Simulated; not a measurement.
Reactions of `O=C=[N][In]([Cl])[Cl]`.

Isolated molecules relaxed with PBE0-D4/def2-TZVP; ΔE leaves out vibrations. CBS: MP2 limit from def2 TZ/QZ plus the TZ coupled-cluster correction, frozen cores. This one scheme is used for every species. def2 core potentials past Kr. For In outer-core shells are correlated without core-valence functions, which leaves a few kJ/mol of doubt a bond. Each species was taken in one conformer, which may not be the lowest.

```csv
reaction,CCSD/CBS(def2) (kJ/mol),CCSD(T)/CBS(def2) (kJ/mol)
`O=C=[N][In]([Cl])[Cl]` + CH₃NH₂ → `C[NH][In]([Cl])[Cl]` + `N=C=O`,43,40
`O=C=[N][In]([Cl])[Cl]` + `CC(C)N` → `CC(C)[NH][In]([Cl])[Cl]` + `N=C=O`,39,34
`O=C=[N][In]([Cl])[Cl]` + `[SiH3]N[SiH3]` → `[SiH3][N]([SiH3])[In]([Cl])[Cl]` + `N=C=O`,26,21
`O=C=[N][In]([Cl])[Cl]` + CH₃OH → `C[O][In]([Cl])[Cl]` + `N=C=O`,38,35
`O=C=[N][In]([Cl])[Cl]` + `CNP` → `C[NH][In]([Cl])[Cl]` + `O=C=NP`,31,29
`O=C=[N][In]([Cl])[Cl]` + CH₃SH → `C[S][In]([Cl])[Cl]` + `N=C=O`,-31,-34
```

Largest T1 diagnostic: 0.018, for `N=C=O`.

Wall times of runs on species here: PBE0-D4/def2-TZVP vibrational analysis (14 runs), 7.5 s to 3.3 min each. They ran on 2 to 4 threads of various AMD EPYC, Arm Neoverse and Intel Xeon processors (where recorded), plus one NVIDIA H100 GPU for 2 of the runs. Some shared hosts and GPUs; development build.
